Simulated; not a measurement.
Program: an electronic-structure code.

Input file:

```yaml
crystal:
  periodic: [false, false, false]
  atoms:
    - { symbol: S, position_ang: [-0.617682, -1.601874, 0.31648] }
    - { symbol: O, position_ang: [-1.181062, -0.023342, 0.392013] }
    - { symbol: Sb, position_ang: [0.105858, 1.547102, 0.284477] }
    - { symbol: H, position_ang: [-0.557695, -1.742163, -1.038085] }
    - { symbol: H, position_ang: [0.886479, 1.009733, -1.162191] }
    - { symbol: H, position_ang: [1.364112, 0.810535, 1.207315] }
basis:
  gaussian: { orbitals: def2-SVP }
hamiltonian:
  xc: r2scan
neb:
  order_check: false
  images: 1
  f_tol: 0.05
  max_iterations: 8
  climbing: false
  final_atoms:
    - { symbol: H, position_ang: [1.43237787, 0.45267748, 0.95292697] }
    - { symbol: H, position_ang: [0.75767448, 1.43095913, -1.1558583] }
    - { symbol: H, position_ang: [-0.22582464, -2.07587092, 0.22231578] }
    - { symbol: Sb, position_ang: [0.14900243, 1.50100399, 0.45723055] }
    - { symbol: O, position_ang: [-1.22602054, 0.01994531, 0.23053394] }
    - { symbol: S, position_ang: [-0.8871996, -1.32872398, -0.70713993] }
  initial_path: idpp
```

Run as:

```bash
$ dft run input.yaml --threads 1 --pin off --max-ram 2048MiB --backend cpu --events-out ev --progress --plain --runs-dir out
```

Q: What does the program answer?

A: The program refused the input.

```
Error: 6 input errors — fix all and re-run
  1. invalid value for `neb.final_atoms`: atom 0 is H but atom 0 of crystal.atoms is S — the final endpoint must list the same atoms in the same order
  2. invalid value for `neb.final_atoms`: atom 1 is H but atom 1 of crystal.atoms is O — the final endpoint must list the same atoms in the same order
  3. invalid value for `neb.final_atoms`: atom 2 is H but atom 2 of crystal.atoms is Sb — the final endpoint must list the same atoms in the same order
  4. invalid value for `neb.final_atoms`: atom 3 is Sb but atom 3 of crystal.atoms is H — the final endpoint must list the same atoms in the same order
  5. invalid value for `neb.final_atoms`: atom 4 is O but atom 4 of crystal.atoms is H — the final endpoint must list the same atoms in the same order
  6. invalid value for `neb.final_atoms`: atom 5 is S but atom 5 of crystal.atoms is H — the final endpoint must list the same atoms in the same order
```

Time and hardware: the r2SCAN/def2-SVP path search behind this (6 atoms in its input) lasted 0.03 s of wall time on one thread of Arm Neoverse V1. The host was shared, so the time is rough. The program was a development build.
